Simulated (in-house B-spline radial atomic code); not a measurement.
Checks on a self-consistent run for Th VIII (Th7+), [Xe] 4f14 5d10 6s2 (6p3/2)3. Method: Dirac-Hartree-Fock, average of the jj configuration, Fermi nucleus of rms radius 5.7848 fm. Calculated with an all-electron radial atomic-structure program (B-spline basis).

```json
{"orbital": "1s1/2", "q": "2", "ε (Eh)": "-4061.40633", "<1/r>": "117.798", "<r²>": "0.000278623", "small-component weight": "0.12093"}
{"orbital": "2s1/2", "q": "2", "ε (Eh)": "-761.50444", "<1/r>": "29.655", "<r²>": "0.00411725", "small-component weight": "0.028399"}
{"orbital": "2p1/2", "q": "2", "ε (Eh)": "-732.84982", "<1/r>": "29.5685", "<r²>": "0.00285729", "small-component weight": "0.028496"}
{"orbital": "2p3/2", "q": "4", "ε (Eh)": "-606.54134", "<1/r>": "22.2039", "<r²>": "0.00402197", "small-component weight": "0.02432"}
{"orbital": "3s1/2", "q": "2", "ε (Eh)": "-196.04623", "<1/r>": "10.8268", "<r²>": "0.0265745", "small-component weight": "0.0097331"}
{"orbital": "3p1/2", "q": "2", "ε (Eh)": "-183.06763", "<1/r>": "10.722", "<r²>": "0.0239829", "small-component weight": "0.0096725"}
{"orbital": "3p3/2", "q": "4", "ε (Eh)": "-153.83107", "<1/r>": "8.78768", "<r²>": "0.0301015", "small-component weight": "0.0084644"}
{"orbital": "3d3/2", "q": "4", "ε (Eh)": "-133.24642", "<1/r>": "8.67018", "<r²>": "0.0227264", "small-component weight": "0.008319"}
{"orbital": "3d5/2", "q": "6", "ε (Eh)": "-127.29498", "<1/r>": "8.26992", "<r²>": "0.0243633", "small-component weight": "0.0080085"}
{"orbital": "4s1/2", "q": "2", "ε (Eh)": "-53.11328", "<1/r>": "4.62158", "<r²>": "0.123946", "small-component weight": "0.0034734"}
{"orbital": "4p1/2", "q": "2", "ε (Eh)": "-47.25989", "<1/r>": "4.50905", "<r²>": "0.124269", "small-component weight": "0.0033721"}
{"orbital": "4p3/2", "q": "4", "ε (Eh)": "-39.63408", "<1/r>": "3.86799", "<r²>": "0.151209", "small-component weight": "0.002943"}
{"orbital": "4d3/2", "q": "4", "ε (Eh)": "-30.24021", "<1/r>": "3.67922", "<r²>": "0.151902", "small-component weight": "0.0027252"}
{"orbital": "4d5/2", "q": "6", "ε (Eh)": "-28.81977", "<1/r>": "3.53961", "<r²>": "0.160746", "small-component weight": "0.0026109"}
{"orbital": "4f5/2", "q": "6", "ε (Eh)": "-16.45120", "<1/r>": "3.25021", "<r²>": "0.157719", "small-component weight": "0.002248"}
{"orbital": "4f7/2", "q": "8", "ε (Eh)": "-16.09450", "<1/r>": "3.1978", "<r²>": "0.162222", "small-component weight": "0.0022011"}
{"orbital": "5s1/2", "q": "2", "ε (Eh)": "-14.44224", "<1/r>": "2.00852", "<r²>": "0.548703", "small-component weight": "0.0010532"}
{"orbital": "5p1/2", "q": "2", "ε (Eh)": "-12.10258", "<1/r>": "1.89559", "<r²>": "0.602582", "small-component weight": "0.00096305"}
{"orbital": "5p3/2", "q": "4", "ε (Eh)": "-10.37089", "<1/r>": "1.6718", "<r²>": "0.727108", "small-component weight": "0.00082858"}
{"orbital": "5d3/2", "q": "4", "ε (Eh)": "-6.81411", "<1/r>": "1.46318", "<r²>": "0.918026", "small-component weight": "0.00066047"}
{"orbital": "5d5/2", "q": "6", "ε (Eh)": "-6.55963", "<1/r>": "1.4083", "<r²>": "0.97896", "small-component weight": "0.00062252"}
{"orbital": "6s1/2", "q": "2", "ε (Eh)": "-4.61340", "<1/r>": "0.897739", "<r²>": "2.42528", "small-component weight": "0.00029003"}
{"orbital": "6p3/2", "q": "3", "ε (Eh)": "-3.51389", "<1/r>": "0.743367", "<r²>": "3.36339", "small-component weight": "0.00021721"}
```

Electron-electron repulsion V_ee = 9230.2712 hartree.

(1) What total energy follows from the eigenvalues?

(2) Does the Dirac virial theorem hold?

(3) What diamagnetic shielding (Lamb formula) and susceptibility (Langevin formula) do the radii give?

Results:

(1) The eigenvalues count the repulsion twice, so E = Σqε - V_ee = -17269.575 - 9230.271 = -26499.847 hartree; the run printed -26499.847.

(2) For a point nucleus E = -2c²Σq·w, with w the small-component weight. Here Σq·w = 0.70501 and c = 137.0360, so the ratio E/(-2c²Σq·w) is 1.000804; the finite nucleus accounts for the departure from 1.

(3) σ = (α²/3)Σq<1/r> = 753.003/(3·137.036²) = 13366 ppm, and χ = -0.79199×10⁻⁶·Σq<r²> = -27.8×10⁻⁶ cm³/mol with Σq<r²> = 35.104 bohr². Both are non-relativistic formulas without the paramagnetism of open shells; for so heavy an element the full relativistic shielding is larger by tens of per cent and can be twice as large.

Run time: the run behind this took 1.4 s of wall time on one thread (processor not recorded).
